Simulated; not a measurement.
P2+, configuration [Ne] 3s2 3p1. Method: non-relativistic Kohn-Sham, PBE, spin-unpolarised, spherical densities, point nucleus; computed with a radial shooting solver on a logarithmic mesh with Libxc functionals.

Normalised radial functions P(r) = r R(r), r in bohr:

r              2s       3s       3p
0.003336   0.0968   0.0317   0.0004
0.003761   0.1085   0.0355   0.0004
0.00424    0.1214   0.0398   0.0006
0.004781   0.1358   0.0445   0.0007
0.00539    0.1517   0.0497   0.0009
0.006078   0.1692   0.0554   0.0012
0.006853   0.1885   0.0618   0.0015
0.007726   0.2097   0.0687   0.0018
0.008781   0.2345   0.0768   0.0024
0.009901   0.2599   0.0851   0.0030
0.01116    0.2873   0.0941   0.0037
0.01259    0.3169   0.1038   0.0047
0.01419    0.3484   0.1141   0.0059
0.016      0.3817   0.1250   0.0074
0.01804    0.4167   0.1365   0.0093
0.02034    0.4529   0.1483   0.0116
0.02293    0.4897   0.1603   0.0145
0.02586    0.5264   0.1722   0.0180
0.02916    0.5620   0.1838   0.0224
0.03287    0.5954   0.1946   0.0277
0.03706    0.6249   0.2041   0.0341
0.04179    0.6488   0.2117   0.0419
0.04712    0.6650   0.2166   0.0512
0.05312    0.6710   0.2181   0.0623
0.06038    0.6630   0.2149   0.0764
0.06808    0.6391   0.2063   0.0920
0.07676    0.5963   0.1914   0.1099
0.08654    0.5319   0.1691   0.1304
0.09758    0.4434   0.1387   0.1534
0.11       0.3295   0.0998   0.1787
0.124      0.1895   0.0522   0.2061
0.1399     0.0247  -0.0035   0.2349
0.1577    -0.1621  -0.0661   0.2641
0.1778    -0.3656  -0.1336   0.2925
0.2005    -0.5786  -0.2028   0.3185
0.226     -0.7914  -0.2698   0.3400
0.2548    -0.9926  -0.3296   0.3545
0.2873    -1.1698  -0.3766   0.3596
0.324     -1.3105  -0.4048   0.3523
0.3653    -1.4040  -0.4089   0.3301
0.4151    -1.4433  -0.3814   0.2878
0.4681    -1.4203  -0.3227   0.2291
0.5278    -1.3416  -0.2318   0.1518
0.595     -1.2151  -0.1110   0.0568
0.6709    -1.0530   0.0340  -0.0533
0.7564    -0.8706   0.1947  -0.1744
0.8529    -0.6845   0.3602  -0.3010
0.9616    -0.5095   0.5176  -0.4262
1.084     -0.3573   0.6545  -0.5425
1.222     -0.2351   0.7597  -0.6425
1.378     -0.1442   0.8234  -0.7179
1.554     -0.0817   0.8388  -0.7609
1.752     -0.0423   0.8046  -0.7661
1.976     -0.0198   0.7265  -0.7324
2.228     -0.0083   0.6164  -0.6641
2.511     -0.0031   0.4902  -0.5701
2.854     -0.0009   0.3563  -0.4550
3.218     -0.0002   0.2452  -0.3460
3.629     -0.0001   0.1559  -0.2461
4.091     0.0000   0.0906  -0.1623
4.613     0.0000   0.0476  -0.0982
5.201     0.0000   0.0224  -0.0540
5.864     0.0000   0.0093  -0.0267
6.612     0.0000   0.0033  -0.0118

2s: eigenvalue -196.59 eV, 1 radial node at r = 0.142 bohr, <r> = 0.521 bohr, 90 % of the charge inside 0.818 bohr. 3s: eigenvalue -33.863 eV, 2 radial nodes at r = 0.139, 0.653 bohr, <r> = 1.75 bohr, 90 % of the charge inside 2.60 bohr. 3p: eigenvalue -24.285 eV, 1 radial node at r = 0.634 bohr, <r> = 1.97 bohr, 90 % of the charge inside 3.00 bohr.

Time and hardware: the calculation behind this needed 0.06 s on one thread (processor not recorded).
